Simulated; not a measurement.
C3H8SSi, SMILES `CC(C)[Si]S`, relaxed with RKS PBE-D4/def2-SVP in the Gaussian-basis code of the program from a rough embedded geometry. The force threshold is 0.03 eV/Å; the program also tests the step.

The species carries charge 0 and has multiplicity 1.

Start:

```xyz
13

C     1.174   -0.065    0.623
C    -0.196    0.031    0.023
C    -0.817    1.301    0.567
Si   -0.325   -0.044   -1.896
S     0.109   -2.075   -2.487
H     1.684   -1.062    0.275
H     1.838    0.716    0.269
H     1.154   -0.103    1.670
H    -0.809   -0.854    0.413
H    -1.899    1.388    0.254
H    -0.309    2.191    0.273
H    -0.886    1.282    1.675
H    -0.718   -2.706   -1.660
```

Task: How much energy does the relaxation release, and in how many steps? (An estimate is asked.)

Result: the program gave: 0.74 eV, in 11 steps, 1 of them rejected.

Task: Which bonds change most? (An estimate is asked.)

Result: the program gave: C1–H8 from 1.049 to 1.112 Å; C1–H6 from 1.173 to 1.109 Å; C3–H11 from 1.066 to 1.112 Å; S5–H13 from 1.328 to 1.371 Å.

Task: Give the relaxed structure. (An estimate is asked.)

Result: Computed: 
```xyz
13

C     1.160   -0.201    0.526
C    -0.271    0.017   -0.002
C    -0.901    1.293    0.576
Si   -0.170    0.128   -1.950
S    -0.111   -1.979   -2.446
H     1.588   -1.168    0.192
H     1.851    0.603    0.189
H     1.178   -0.189    1.639
H    -0.898   -0.860    0.277
H    -1.942    1.446    0.223
H    -0.321    2.198    0.291
H    -0.928    1.261    1.688
H    -0.236   -2.549   -1.204
```
